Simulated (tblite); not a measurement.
C₄H₉O₂, charge -1, singlet, at a GFN2-xTB geometry (a state made from the parent by changing its charge); GFN1-xTB run with tblite.

Input for tblite:
```
$ tblite run mol.xyz --method gfn1 --charge -1 --spin 0 --json tblite.json --no-restart

# file mol.xyz
15

C      2.42664565    -0.55257009    -0.30508254
O      1.06541414    -0.36120868    -0.50203608
C      0.39338866     0.00156875     0.69106986
C     -1.14032981     0.40046545     0.45200623
C     -1.74360982    -0.74319114    -0.43897456
O     -1.33277286     1.60745776     0.03656163
H      2.92093775     0.36173592     0.06249233
H      2.86549308    -0.83260747    -1.26555731
H      2.62522977    -1.35617400     0.42692659
H      0.88997399     0.87396014     1.14248433
H      0.46408944    -0.84037307     1.40885649
H     -1.57809486     0.19558387     1.51667005
H     -2.81543487    -0.58230066    -0.54611754
H     -1.28103339    -0.70234536    -1.42107911
H     -1.56885908    -1.72510983     0.00500560
```

What the program printed (banner, timings and long lists left out):

```
xTB calculator
 | screened Coulomb repulsion
 | Coulomb electrostatics
 |  * isotropic Klopman-Ohno-Mataga-Nishimoto electrostatics
 |  * onsite third-order electrostatics
 | DFT-D3(BJ) dispersion correction

halogen bonding energy    0.0000000000000E+00 Eh
repulsion energy          1.8974592053611E-01 Eh
dispersion energy        -4.6211228416746E-03 Eh
number of electrons       3.8000000000000E+01 e
integral cutoff           1.9731147476801E+01 bohr

------------------------------------------------------------
  cycle        total energy    energy error   density error
------------------------------------------------------------
      1     -22.63878187288  -2.2823907E+01   5.9322368E-01
      2     -22.88008361549  -2.4130174E-01   3.3219837E-01
      3     -22.89176423876  -1.1680623E-02   9.9697359E-02
      4     -22.89814154927  -6.3773105E-03   2.4244745E-02
      5     -22.89950001542  -1.3584661E-03   3.8288503E-03
      6     -22.89952795283  -2.7937411E-05   1.2856215E-03
      7     -22.89953180446  -3.8516282E-06   3.6745041E-04
      8     -22.89953213705  -3.3259035E-07   7.1578989E-05
      9     -22.89953213926  -2.2169893E-09   1.2832642E-05
------------------------------------------------------------

electronic energy        -2.3084656936958E+01 Eh
total energy             -2.2899532139263E+01 Eh

Post processing:
 | Mayer-Wiberg bond orders

[Info] JSON dump of results written to 'tblite.json'
```
